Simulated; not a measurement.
The input:
Input:
```yaml
crystal:
  periodic: [false, false, false]
  atoms:
    - {symbol: F, position_ang: [2.04944693, -1.47235816, 0.08534643]}
    - {symbol: Si, position_ang: [1.23879677, -0.14197711, 0.01205222]}
    - {symbol: F, position_ang: [2.31472803, 0.98550647, -0.04243989]}
    - {symbol: Si, position_ang: [-1.08574000, 0.11710819, -0.00831115]}
    - {symbol: F, position_ang: [-1.60082631, -0.31880418, 1.39506851]}
    - {symbol: F, position_ang: [-1.37063872, 1.62311147, -0.28422639]}
    - {symbol: F, position_ang: [-1.63079822, -0.77877064, -1.15956810]}
basis:
  gaussian:
    orbitals: STO-3G
total_charge: 1
magnetization: {spin_polarized: false}
correlation: {method: ccsd_t}
```

Problem. Give the coupled-cluster correlation energy (without the perturbative part) at the level CCSD(T)/STO-3G.

Solution. -0.1899 Eh

Problem. Give the MP2 correlation energy at the level CCSD(T)/STO-3G.

Solution. -0.1661 Eh

Problem. Give the total energy at the level CCSD(T)/STO-3G.

Solution. -1061.5085 Eh

Problem. Give the T1 diagnostic at the level CCSD(T)/STO-3G.

Solution. 0.019

Problem. Estimate the number of basis functions that CCSD(T)/STO-3G returns for this input.

Solution. 43
